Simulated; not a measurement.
Values are calculated unless marked as measured or tabulated.
Species: the lithium ion Li+. Configuration: 1s1 2s1 (not the ground configuration).

Level of theory: scalar-relativistic Kohn-Sham, HCTH/407, spin-polarised, spherical densities, point nucleus; open shells are filled with parallel spins first (a radial shooting solver on a logarithmic mesh with Libxc functionals).

Energy parts (hartree):
| part | energy |
|---|---|
| total | -5.12158 |
| kinetic | 5.09230 |
| electron-nucleus | -10.66657 |
| Hartree | 1.61875 |
| exchange-correlation | -1.16606 |

Orbitals (lengths in bohr, moments of r in powers of bohr; r(max) is where P^2 peaks):
| orbital | occ. | eigenvalue (hartree) | <r> | r(max) |
|---|---|---|---|---|
| 1s up | 1 | -3.32861 | 0.5044 | 0.3339 |
| 2s up | 1 | -0.49337 | 2.464 | 2.093 |

The highest occupied level is 2s up at -13.425 eV. Summed over all electrons, <r^2> = 7.394 bohr^2, which gives a Langevin (diamagnetic) susceptibility term of -5.86 x 10^-6 cm^3/mol. Spin moment in Bohr magnetons: 2. The density falls to 0.001 e/bohr^3 at r = 3.57 bohr.

Run on one thread of a shared host, so times are rough (Arm Neoverse N1): 0.24 s of CPU time, 0.24 s wall, 47 iterations on 2476 mesh points.
